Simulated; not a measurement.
# Redistribution: C2H4Br2 + C2H4I2 → CHBr2I + C3H7I

Species: C2H4Br2 (1,1-dibromoethane) `CC(Br)Br`, singlet; C2H4I2 (1,2-diiodoethane) `ICCI`, singlet; CHBr2I (dibromoiodomethane) `BrC(Br)I`, singlet; C3H7I (1-iodopropane) `CCCI`, singlet. The partners trade CH3 for I; both sit on C, so the bond types are kept.

Shapes, held fixed at every level: PBE0-D4/def2-TZVP. Flexible molecules stand in one conformer, not always the lowest. Programs: an electronic-structure code. Electronic energies: no zero-point or thermal term.

| level | kind | ΔE (kJ/mol) | less CCSD(T)/def2-TZVPP | core time (sum over the molecules) |
| --- | --- | --- | --- | --- |
| r2SCAN-D4/def2-TZVPP | meta-GGA | +48.3 | +1.1 | 57 s |
| B3LYP-D4/def2-TZVPP | global hybrid | +45.1 | -2.1 | 57 s |
| PBE0-D4/def2-TZVPP | global hybrid | +45.5 | -1.7 | 37 s |
| wB97M-V/def2-TZVPP | range-separated hybrid | +44.1 | -3.1 | 2.3 min |
| wB97X-V/def2-TZVPP | range-separated hybrid | +44.1 | -3.1 | 92 s |
| B2PLYP/def2-TZVPP | double hybrid | +47.0 | -0.2 | 72 s |
| CCSD(T)/def2-TZVPP | coupled cluster or CI | +47.2 | 0.0 | 19 min |

The highest level, CCSD(T)/def2-TZVPP, gives ΔE = +47.2 kJ/mol; the levels span +44.1 to +48.3. The column of differences is taken from that level and isn't an error. No measured value is set beside it here. For atoms past krypton def2 sets carry core potentials with scalar relativity. Relativity is left out for Br. Outer-core shells of Br, I are correlated in most correlated rows, in sets that cover them unevenly. Core time is wall time times threads, on shared x86 and Arm servers, and rough.

Cost: 32 timed runs behind this (inputs of 5 to 11 atoms) took 1.7 s to 3 min of wall time each (median 5.5 s), on 1 to 4 threads of various Arm Neoverse and Intel Xeon processors. For example: PBE0-D4/def2-TZVPP single point (4 runs), 1.7 to 3.1 s each on 4 threads; CCSD(T)/def2-TZVPP single point (4 runs), 21 s to 3 min each on 4 threads. The times give a sense of scale, and aren't a controlled comparison. The hosts were shared, so the times are rough. The program was a development build.
